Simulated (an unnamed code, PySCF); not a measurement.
Reaction (SMILES): FN(F)F + 3 [H][H] (H2) → 3 F (HF) + N (NH3)
Geometries: B3LYP-D3(BJ)/def2-TZVP minima from the unnamed code.

Quantity: energy of full hydrogenation (electronic energy difference), in kcal/mol. Cores are frozen in the correlated levels unless marked. Spin-orbit coupling is left out. No relativistic terms. CBS marks a two-point X^-3 extrapolation of the correlation energy; Hartree-Fock from the larger set.

CCSD(T)/CBS(cc-pVTZ,cc-pVQZ) (unnamed code) gives -188.6 kcal/mol.

**Question.** Another calculation gave -180.0 kcal/mol. Which level was it?
A) M06-L/def2-TZVPD (PySCF)
B) CAM-B3LYP/def2-TZVPD (unnamed code)
C) B2GP-PLYP/def2-TZVPD (unnamed code)
D) TPSS/def2-TZVPD (PySCF)

**Answer.** B, CAM-B3LYP/def2-TZVPD (unnamed code). The others give -172.5 (M06-L), -185.9 (B2GP-PLYP), -153.7 (TPSS) kcal/mol.
